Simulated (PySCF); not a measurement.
Compound: 4-(trifluoromethyl)phenol, C7H5F3O.
SMILES with atom numbers: `[OH:1][c:2]1[cH:3][cH:4][c:5]([C:6]([F:7])([F:8])[F:9])[cH:10][cH:11]1` (hydrogens: H12 on O1; H13 on C3; H14 on C4; H15 on C10; H16 on C11)

Computed by this run: PBE0-D3(BJ)/def2-SVP geometry optimisation, gas phase (PySCF 2.14.0); density fitting, grid level 2; the optimiser is geomeTRIC in internal coordinates, started from a GFN2-xTB structure.

Geometry at step 1:
```
atom  x, y, z in Å
O1     -3.1180    0.4265   -0.5368
C2     -1.8087    0.2395   -0.2977
C3     -0.9764    1.3645   -0.3218
C4      0.3839    1.2266   -0.0895
C5      0.9347   -0.0284    0.1771
C6      2.4146   -0.2087    0.3503
F7      3.0286    0.9396    0.6364
F8      2.9744   -0.6971   -0.7643
F9      2.6820   -1.0816    1.3294
C10     0.1021   -1.1466    0.2136
C11    -1.2597   -1.0183   -0.0254
H12    -3.5762   -0.4192   -0.4913
H13    -1.4214    2.3405   -0.5265
H14     1.0282    2.1090   -0.1047
H15     0.5262   -2.1304    0.4298
H16    -1.9058   -1.9019   -0.0022
```

**Question.** Give the atomic forces at this geometry.

**Answer.** 
| atom | Fx (eV/Å) | Fy (eV/Å) | Fz (eV/Å) |
| --- | --- | --- | --- |
| O1 | -0.024 | -0.022 | -0.002 |
| C2 | 0.041 | 0.081 | 0.004 |
| C3 | -0.054 | 0.031 | -0.011 |
| C4 | 0.083 | 0.068 | 0.034 |
| C5 | 0.005 | 0.024 | -0.042 |
| C6 | -0.359 | -0.075 | -0.026 |
| F7 | 0.102 | -0.005 | 0.033 |
| F8 | 0.119 | 0.020 | 0.005 |
| F9 | 0.122 | 0.047 | 0.019 |
| C10 | 0.053 | -0.069 | -0.014 |
| C11 | -0.050 | -0.059 | 0.009 |
| H12 | -0.026 | -0.011 | -0.001 |
| H13 | 0.014 | -0.024 | 0.005 |
| H14 | -0.013 | -0.045 | -0.019 |
| H15 | -0.028 | 0.019 | -0.009 |
| H16 | 0.014 | 0.021 | 0.014 |

The largest, 0.37 eV/Å, acts on C6; the rms over all components is 0.069 eV/Å. The forces sum to zero within rounding, as they must for an isolated molecule in no field.

**Question.** Give the force on C6 in Eh/bohr and in nN.

**Answer.** 0.368 eV/Å ÷ 51.422 = 0.00716 Eh/bohr, and 0.368 eV/Å × 1.602 = 0.59 nN.

**Question.** How far is this geometry from the end of the optimisation?

**Answer.** 0.004 eV above it, and 0.019 Å rms away after alignment. The bonds farthest from their final lengths, with half the difference of the two atoms' forces along the bond (positive lengthens):

```json
{"bond": "C6–F7", "now (Å)": "1.333", "final (Å)": "1.336", "force along bond (eV/Å)": "+0.14"}
{"bond": "C5–C6", "now (Å)": "1.501", "final (Å)": "1.499", "force along bond (eV/Å)": "-0.17"}
```

The angle farthest from its final value is C5–C6–F8, 111.1° against 111.8°.

The cost below is that of the whole optimisation. On an Arm Neoverse V1 with one thread (shared host), this took 1.7 min of wall time and 0.89 GiB of memory at its peak.
